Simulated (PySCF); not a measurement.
**NMR parameters of W(SbMe3)(CO)5**

W(SbMe3)(CO)5, C8H9O5SbW, point group C1.

Geometry (Å), atoms numbered from 1 in this order:
```xyz
24

W    -0.015   -0.015   -1.862
Sb   -0.001    0.003    0.905
C     1.755    0.731    1.893
C    -1.496    1.169    1.903
C    -0.252   -1.863    1.929
H     1.637    0.670    2.983
H     1.926    1.776    1.596
H     2.619    0.129    1.577
H    -1.393    2.220    1.599
H    -2.490    0.810    1.600
H    -1.386    1.084    2.993
H    -1.219   -2.300    1.644
H     0.550   -2.550    1.626
H    -0.220   -1.711    3.017
C    -0.027   -0.021   -3.873
O    -0.033   -0.025   -5.022
C     2.044    0.018   -1.844
O     3.191    0.037   -1.820
C    -2.073   -0.044   -1.818
O    -3.219   -0.060   -1.781
C    -0.046    2.043   -1.833
O    -0.067    3.190   -1.805
C     0.018   -2.073   -1.836
O     0.041   -3.219   -1.810
```

GIAO calculations in PySCF on the PBE0-D3(BJ)/def2-SVP structure: isolated species, scalar relativity only through the core potential, equivalent atoms averaged; basis pcSseg-1 (def2-TZVP on Sb, def2-TZVP on W).

(1) Give the isotropic shieldings (ppm) with KT2, PBE0.

(2) And the chemical shifts, against references computed in the same way?

(3) Which part of the shielding of O16 depends on the functional?

Results:

(1) 
| atoms | environment | KT2 | PBE0 |
| --- | --- | --- | --- |
| O16 | oxygen bonded to C | -72.0 | -87.9 |
| O18/O20/O22/O24 | oxygen bonded to C | -60.7 | -78.6 |
| C15 | carbon bonded to O, W | -16.0 | -37.2 |
| C17/C19/C21/C23 | carbon bonded to O, W | -10.4 | -32.4 |
| C3/C4/C5 | carbon bonded to Sb, 3 H | 174.1 | 177.0 |
| H6/H7/H8/H9/H10/H11/H12/H13/H14 | hydrogen on a carbon bonded to Sb | 30.18 | 30.32 |
| HOMO–LUMO gap (eV) | – | 3.32 | 4.89 |

(2) 
```json
{"atoms": "O16", "nucleus, reference": "¹⁷O, H2O", "KT2": "402.7", "PBE0": "422.5"}
{"atoms": "O18/O20/O22/O24", "nucleus, reference": "¹⁷O, H2O", "KT2": "391.3", "PBE0": "413.1"}
{"atoms": "C15", "nucleus, reference": "¹³C, TMS", "KT2": "199.2", "PBE0": "221.6"}
{"atoms": "C17/C19/C21/C23", "nucleus, reference": "¹³C, TMS", "KT2": "193.6", "PBE0": "216.8"}
{"atoms": "C3/C4/C5", "nucleus, reference": "¹³C, TMS", "KT2": "9.1", "PBE0": "7.4"}
{"atoms": "H6/H7/H8/H9/H10/H11/H12/H13/H14", "nucleus, reference": "¹H, TMS", "KT2": "1.00", "PBE0": "0.94"}
```

(3) Diamagnetic: KT2 400, PBE0 398 ppm; paramagnetic: KT2 -472, PBE0 -486 ppm. The diamagnetic part, set mainly by inner electrons, hardly moves; the paramagnetic part goes with low-lying magnetically allowed excitations and carries the spread.

Sb, W is described by an effective core potential, so it has no shielding of its own here; spin–orbit effects on the atoms bonded to it, which can be large, are absent, and the values of these neighbours are rough. Unscaled 17O shifts of doubly bonded oxygen tend to come out too high, by tens of ppm or more. Experimental scales use liquid or dissolved standards, which lie at an offset from isolated H2O (liquid H2O: subtract about 36 ppm).

Time and hardware: of two timed runs behind this (inputs of 24 atoms), the shorter took 95 s of wall time and the longer 1.7 min, on 2 threads of Intel Xeon 6975P-C. The hosts were shared with other jobs.
